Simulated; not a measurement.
The numbers below are computed, except where a source is named.
Species: the thorium ion Th+. Configuration: [Rn] 6d1 7s2. Level of theory: Dirac Kohn-Sham, PBE, spin-unpolarised, spherical densities, finite nucleus; open shells are shared between the two j in proportion to 2j + 1; Fermi nuclear charge, rms radius 5.7848 fm (a radial shooting solver on a logarithmic mesh with Libxc functionals). Some entries of the table are withheld. Estimate them.

orbital  occ.  eigenvalue (eV)  <r> (bohr)  r(max) (bohr)
1s1/2       2        -109671.7     0.01411       0.008453
2s1/2       2        -20322.70     0.05847        0.05021
2p1/2       2        -19600.70     0.04746        0.03602
2p3/2       4        -16168.16     0.05741        0.04469
3s1/2       2        -5098.173      0.1521         0.1416
3p1/2       2        -4766.108      0.1430         0.1312
3p3/2       4        -3979.973      0.1610         0.1484
3d3/2       4        -3443.098         (1)         0.1144
3d5/2       6        -3281.741         (2)         0.1190
4s1/2       2        -1287.050      0.3316         0.3156
4p1/2       2        -1137.703      0.3303         0.3117
4p3/2       4        -935.1083      0.3663         0.3455
4d3/2       4        -694.1859      0.3643         0.3337
4d5/2       6        -656.7027      0.3752         0.3436
4f5/2       6        -340.7350      0.3676         0.2942
4f7/2       8        -331.1793      0.3731         0.2985
5s1/2       2        -289.0577      0.6984         0.6612
5p1/2       2        -232.0952      0.7288         0.6821
5p3/2       4        -185.6952      0.8077         0.7538
5d3/2       4              (3)      0.9135         0.8215
5d5/2       6              (4)      0.9418         0.8454
6s1/2       2         -52.9834       1.535          1.415
6p1/2       2         -36.4808       1.711          1.545
6p3/2       4         -28.5332       1.927          1.728
7s1/2       2         -10.0748       3.723          3.358
6d3/2     0.4          -9.8832       2.791          2.302
6d5/2     0.6          -9.2514       2.906          2.394

Answer. 
(1) 3d3/2 <r> (bohr): 0.1390
(2) 3d5/2 <r> (bohr): 0.1443
(3) 5d3/2 eigenvalue (eV): -102.0054
(4) 5d5/2 eigenvalue (eV): -95.1716

The run behind this took 0.27 s of wall time on one thread (processor not recorded).
